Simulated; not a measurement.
Ideal-gas functions of FGeH$_{4}$NSi (`[F][GeH]1[NH][SiH2]1`) at 600 K and 1 bar, from a frequency run at PBE0-D4/def2-TZVP.

Molar mass 137.73 g/mol, point group C1 (symmetry number 1), electronic degeneracy 1, moments of inertia 58.321, 208.2, 213.169 u Å². Harmonic wavenumbers (cm⁻¹, unscaled): 137, 209, 334, 397, 470, 487, 639, 647, 676, 740, 770, 907, 959, 996, 2156, 2207, 2218, 3642.

Use S(trans) = R[1.5 ln M + 2.5 ln T − 1.1517]; rotational temperatures θ = 24.2544 K / I; S(rot) = R[ln(√π/σ · √(T³/θAθBθC)) + 1.5]; for each mode x = 1.438777 ν̃/T, S = R[x/(eˣ − 1) − ln(1 − e⁻ˣ)] and H = RT x/(eˣ − 1); 1 cm⁻¹ = 0.0119627 kJ/mol; R = 8.31446 J/(mol·K).

Task: By hand: the entropy, in J/(mol·K).

Result: Translation 184.8. Rotation: θ = 0.4159, 0.1165, 0.1138 K, giving 118.6. Vibration, mode by mode: 17.61, 14.14, 10.38, 9.03, 7.75, 7.48, 5.53, 5.45, 5.15, 4.56, 4.30, 3.32, 3.01, 2.81, 0.29, 0.26, 0.26, 0.01, in all 101.4. Electronic 0.0. Sum 404.8 J/(mol·K).

Task: By hand: H − E and G − E in kJ/mol, counted from the electronic energy.

Result: Zero-point energy ½ × 18591 × 0.0119627 = 111.2; thermal vibration 33.6; translation, rotation and pV give 4 RT = 20.0. H − E = 164.8 kJ/mol, and G − E = 164.8 − 600 × 404.8/1000 = -78.1 kJ/mol.

Vibration gives 25 % of the entropy, 17.6 J/(mol·K) of it from the mode under 150 cm⁻¹: soft modes count most, and the harmonic formula is weakest for them. The sum counts one conformer and one mirror image; others add a mixing term.

Wall-clock times of runs on this molecule (8 atoms): PBE0-D4/def2-TZVP relaxation, 16 s; PBE0-D4/def2-TZVP vibrational analysis, 54 s. They ran on 4 threads of Intel Xeon Platinum 8488C. The hosts were shared, so the times are rough. The program was a development build.
